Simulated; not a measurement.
A structure drawn as `BS[SiH2]BC`, with this starting geometry:

Cartesian coordinates in Å:
```
B 0.7026 -2.2984 0.2169
S 2.1818 -1.3572 -0.3804
Si 0.9560 0.2241 -1.0931
B 0.1008 1.2389 0.4188
C -1.4134 1.2343 0.5953
H 0.2721 -2.2302 1.3006
H 0.1509 -3.1004 -0.5293
H 1.7160 1.2124 -1.8698
H -0.1531 -0.2887 -1.9001
H 0.8549 1.7038 1.2494
H -1.6686 1.7859 1.5553
H -1.9029 1.7374 -0.2487
H -1.7972 0.1381 0.6848
```

The species carries charge 0 and has multiplicity 1.

**Question.** Does it keep its bonds when the program relaxes it at PBE-D4/def2-SVP and then PBE0-D4/def2-TZVP?

**Answer.** Yes, every drawn bond is still there and no new one forms.

**Question.** Give the relaxed structure. (Estimate.)

**Answer.** Computed: 
Z-matrix (Å, degrees):
```
Si
S 1 2.180
B 1 2.008 2 100.3
H 1 1.487 2 105.5 3 120.2
H 1 1.487 2 108.4 3 -123.4
B 2 1.772 1 101.0 3 73.7
C 3 1.549 1 124.1 2 -98.7
H 3 1.200 1 116.4 2 79.1
H 6 1.193 2 116.7 1 -179.2
H 6 1.194 2 121.7 1 1.2
H 7 1.091 3 116.3 1 15.9
H 7 1.092 3 114.5 1 146.4
H 7 1.105 3 102.9 1 -99.9
```
No frequency check was run.

Atoms count as bonded under 1.1 times the sum of their covalent radii (H–H under 0.85 Å, pairs among N, O and F under 1.55 Å), and a drawn bond as lost past 1.3 times.

Wall-clock time of a run on this molecule (13 atoms): PBE0-D4/def2-TZVP relaxation, 2 min. It ran on 4 threads of Arm Neoverse N1. The host was shared, and the program was a development build.
